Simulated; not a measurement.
`CBC1[SiH2][SiH2]1` and `C1[SiH2][SiH2]1` differ in one atom or group.

PBE0-D4/def2-TZVP geometries, multiplicity 1. Each molecule was computed in one conformer, which needn't be the lowest.

| property | `CBC1[SiH2][SiH2]1` |
| --- | --- |
| HOMO–LUMO gap (PBE0/def2-TZVPP) / eV | 6.34 |
| HOMO energy (B3LYP/def2-TZVPP) / eV | -6.59 |
| HOMO energy (PBE/def2-TZVPP) / eV | -5.79 |
| zero-point energy (PBE0-D4/def2-TZVP) / kJ/mol | 260.8 |
| LUMO energy (PBE0/def2-TZVPP) / eV | -0.45 |
| LUMO energy (ωB97M-V/def2-TZVPP) / eV | 1.31 |

Task: What does the change do to each property? (Best estimate.)

Result: Computed: 
| property | `C1[SiH2][SiH2]1` | shift |
| --- | --- | --- |
| HOMO–LUMO gap (PBE0/def2-TZVPP) / eV | 6.57 | 0.23 |
| HOMO energy (B3LYP/def2-TZVPP) / eV | -6.53 | 0.06 |
| HOMO energy (PBE/def2-TZVPP) / eV | -5.73 | 0.06 |
| zero-point energy (PBE0-D4/def2-TZVP) / kJ/mol | 154.4 | -106.4 |
| LUMO energy (PBE0/def2-TZVPP) / eV | -0.15 | 0.30 |
| LUMO energy (ωB97M-V/def2-TZVPP) / eV | 1.51 | 0.20 |

With PBE0 the HOMO rises by 0.06 eV and the LUMO rises by 0.30 eV, so the gap widens by about 0.24 eV. PBE moves the HOMO by 0.06 eV and ωB97M-V by 0.08 eV. The zero-point energy changes by -106.4 kJ/mol with -15 modes.

B3LYP here is the variant with VWN-RPA as its local correlation; programs differ in this.

Positive LUMOs are unbound, so they and the gaps depend on the basis.

Wall-clock times of runs on species here (9 to 14 atoms): PBE0-D4/def2-TZVPP single point (2 runs), 3 to 3.9 s each; B97M-V/def2-TZVPP single point (2 runs), 6.5 to 12 s each; PBE0-D4/def2-TZVP relaxation (2 runs), 18 to 64 s each; PBE0-D4/def2-TZVP vibrational analysis (2 runs), 73 s to 3.6 min each. They ran on 2 to 4 threads of AMD EPYC 7B13 or Arm Neoverse V2. The hosts were shared, so the times are rough. The program was a development build.
